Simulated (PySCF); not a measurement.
HO3S (SMILES O=S(=O)=[OH+]), charge +1, singlet, geometry from GFN2-xTB; BHANDHLYP/6-31G in PySCF.

A correct input:

Input for PySCF:
```python
from pyscf import gto, scf, dft

mol = gto.Mole()
mol.atom = '''
    O    -0.614047    1.192165   -0.514876
    S    -0.120925   -0.004792   -0.000415
    O    -0.796444   -1.124718    0.458048
    O     1.393316   -0.123636    0.080167
    H     2.072202    0.526183   -0.180072
'''
mol.basis = '6-31g'
mol.charge = 1
mol.spin = 0
mol.verbose = 4
mol.build()

mf = dft.RKS(mol)
mf.xc = 'bhandhlyp'
mf.kernel()
```

It converges to -623.47407 Eh.

Edit:
```diff
 mf = dft.RKS(mol)
-mf.xc = 'bhandhlyp'
+mf.xc = '0.5*HF + B88, LYP'
 mf.kernel()
```

Problem. What happens when this is run?

Solution. The exchange weights add up to more than one. The run ends without an error, but with the wrong result: -648.70608 Eh against -623.47407 Eh for the correct input (-25.23 Eh). Signs: functional in use 0.5*HF + B88, LYP in place of bhandhlyp.

Edit:
```diff
 mf = dft.RKS(mol)
-mf.xc = 'bhandhlyp'
+mf.xc = '50*HF + 0.5*B88, LYP'
 mf.kernel()
```

Problem. Predict the outcome of the edited job.

Solution. Exact exchange was typed in per cent. The run ends without an error, but with the wrong result: -3531.49722 Eh against -623.47407 Eh for the correct input (-2908.02 Eh). Signs: functional in use 50*HF + 0.5*B88, LYP in place of bhandhlyp.
